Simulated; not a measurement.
Values are calculated unless marked as measured or tabulated.
Coulomb parameter of the 4f shell of the samarium ion Sm+ in the model configuration [Xe] 4f4.5 5d1.5 6s1, as a second difference U = [E(n + 0.5) + E(n - 0.5) - 2 E(n)] / (0.5)^2 with all orbitals relaxed. "Bare": the charge of the atom changes with n. "Screened": the 5d shell takes up the change at fixed total charge, which measures U(4f,4f) + U(5d,5d) - 2 U(4f,5d). Code: a radial shooting solver on a logarithmic mesh with Libxc functionals. Model: scalar-relativistic Kohn-Sham, BLYP, spin-unpolarised, spherical densities, finite nucleus; Fermi nuclear charge, rms radius 5.0819 fm. Estimate both.

Answer. U(bare) = 15.655 eV, U(screened by 5d) = 5.282 eV, against the Slater integral F0(4f,4f) = 28.423 eV with frozen orbitals.

Cost: 5 timed runs behind this needed 0.18 to 0.2 s of wall time each (median 0.19 s), on one thread (processor not recorded).
